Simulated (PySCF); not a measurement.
C4H12Al2Cl2, neutral, multiplicity 1. Atoms are numbered in the order given.

```xyz
20

Al     1.6500     0.0000     0.0014
Al    -1.6500     0.0000     0.0014
Cl     0.0000    -1.6460    -0.0088
C      2.4796     0.0000     1.7603
H      3.1191     0.8876     1.8997
H      1.7299     0.0000     2.5673
H      3.1191    -0.8876     1.8997
C      2.5027     0.0000    -1.7464
H      3.1441     0.8876    -1.8773
H      3.1441    -0.8876    -1.8773
H      1.7637     0.0000    -2.5632
Cl     0.0000     1.6460    -0.0088
C     -2.4796     0.0000     1.7603
H     -3.1191     0.8876     1.8997
H     -3.1191    -0.8876     1.8997
H     -1.7299     0.0000     2.5673
C     -2.5027     0.0000    -1.7464
H     -3.1441     0.8876    -1.8773
H     -1.7637     0.0000    -2.5632
H     -3.1441    -0.8876    -1.8773
```

The structure is a stationary point at PBE0-D3(BJ)/def2-SVP. The isomer is the one that the SMILES or the coordinates give; other isomers of the formula were not compared.

The numbers are results of C-PCM-M06-2X/def2-SVP (PySCF 2.14.0), not measurements.

The values are the electrostatic part of the solvation free energy, E(continuum) − E(gas) at the gas-phase geometry, in a cavity of scaled van der Waals radii (PySCF's table); cavitation and dispersion terms are not included. A continuum can't describe solvent molecules that bind to the metal. In vacuum the orbital gap is 9.87 eV. The dipole moment in vacuum is 0.00 D.

Computed values in water (ε = 78.36), ethylethanoate (ε = 5.99), toluene (ε = 2.37):
```json
[
 {"solvent": "water", "ε": "78.36", "ΔG(elec) (kcal/mol)": "-2.9", "dipole (D)": "0.01", "gap (eV)": "9.96"},
 {"solvent": "ethylethanoate", "ε": "5.99", "ΔG(elec) (kcal/mol)": "-2.4", "dipole (D)": "0.01", "gap (eV)": "9.95"},
 {"solvent": "toluene", "ε": "2.37", "ΔG(elec) (kcal/mol)": "-1.6", "dipole (D)": "0.01", "gap (eV)": "9.92"}
]
```
